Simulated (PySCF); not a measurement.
Level of theory: PySCF with ωB97X-D3(BJ)/def2-TZVP // PBE0-D3(BJ)/def2-SVP. Gas-phase values, no solvent. One relaxed conformer stands for a flexible species; it need not be the lowest. Excitations are Tamm–Dancoff values on a coarser integration grid. The basis has no diffuse functions, so Rydberg states are missing or too high.

Reference species (SMILES): `C[N](C)[In]([SH])[N](C)C` (neutral, multiplicity 1).

| Property | Result |
|---|---|
| HOMO–LUMO gap | 9.24 eV |
| S1–T1 gap (TDA) | 0.39 eV |
| HOMO | -8.21 eV |

After one change: the HOMO–LUMO gap stays essentially unchanged; the S1–T1 gap (TDA) stays essentially unchanged; the HOMO rises by 0.18 eV.

Q: Which change was made? The new species is one of these.
A. `C[N](C)[In]([SH])[SH]`
B. `[SH][In]([SH])[SH]`
C. `C[N](C)[In]([N](C)C)[N](C)C`

A: C, `C[N](C)[In]([N](C)C)[N](C)C`
